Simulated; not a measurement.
Results of a calculation; reference values are marked as such.
Fractional charge and spin in the 6d shell of dubnium: the spin-up occupation runs from 0 to 1 and the spin-down occupation from 0 to 1; the fullest corner is Db2+, [Rn] 5f14 7s(up 0.5, down 0.5) 6d(up 1, down 1). Code: a radial shooting solver on a logarithmic mesh with Libxc functionals. Model: scalar-relativistic Kohn-Sham, r2SCAN, spin-polarised, spherical densities, finite nucleus; meta-GGA in the generalised Kohn-Sham scheme; Fermi nuclear charge, rms radius of each element as measured or else 0.836 A^(1/3) + 0.57 fm. Energy (eV) minus the two flat planes that join the four corners (they meet along the diagonal where the two added fractions sum to one electron); zero is where a piecewise linear energy would lie.

down \ up       0    0.25     0.5    0.75       1
0           0.000  -0.973  -1.293  -0.966   0.000
0.25       -0.973  -1.221  -0.829   0.196  -0.886
0.5        -1.293  -0.829   0.260  -0.763  -1.176
0.75       -0.966   0.196  -0.763  -1.117  -0.877
1           0.000  -0.886  -1.176  -0.877   0.000

Corners above the fullest one (they belong to Db3+ and the next ion): (up 1, down 0) 23.187 eV, (up 0, down 1) 23.187 eV, (up 0, down 0) 57.299 eV. With half an added electron in each spin the energy lies 0.260 eV from the planes, and with half an added electron in spin up alone -1.293 eV. The planes are only a guide here: the flat-plane condition holds for ground states with one frontier orbital, while this shell is degenerate and averaged over m.

Timing: 15 timed runs behind this took 0.41 to 5.4 s of wall time each (median 0.46 s), on one thread (processor not recorded).
